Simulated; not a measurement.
System: CN (charge 0, doublet). SMILES: [C][N]
Geometry from a B3LYP-D3(BJ)/def2-TZVP optimisation:
```xyz
2

C      0.0000     0.0000    -0.6258
N      0.0000     0.0000     0.5364
```
Charge 0, spin multiplicity 2.

Parts of the frozen-core correlation energy in cc-pVDZ (hartree). Frozen orbitals: 2; correlated occupied orbitals by spin: 5 and 4; virtual: 21 and 22.

The UHF reference is spin-contaminated (<S^2> 0.37 over the pure value in the largest basis). The T1 diagnostic of CCSD in the largest basis is 0.086, which is high, so the coupled-cluster rows are less sure than usual. The program attaches cautions to coupled-cluster runs of this state: large orbital response.

```
term                            value
-------------------------  ----------
reference (HF)              -92.21304
MP2 opposite-spin            -0.15988
MP2 same-spin              (withheld)
CCSD correlation             -0.26292
(T)                        (withheld)
CCSDT minus CCSD(T)        (withheld)
CCSDT(Q) minus CCSD(T)       -0.00436
T1 diagnostic                   0.087
largest doubles amplitude       0.106
<S^2> of the reference          1.113
```

Q: What belongs in the gaps?

A: 
- MP2 same-spin, value: -0.06418
- (T), value: -0.01218
- CCSDT minus CCSD(T), value: -0.00241
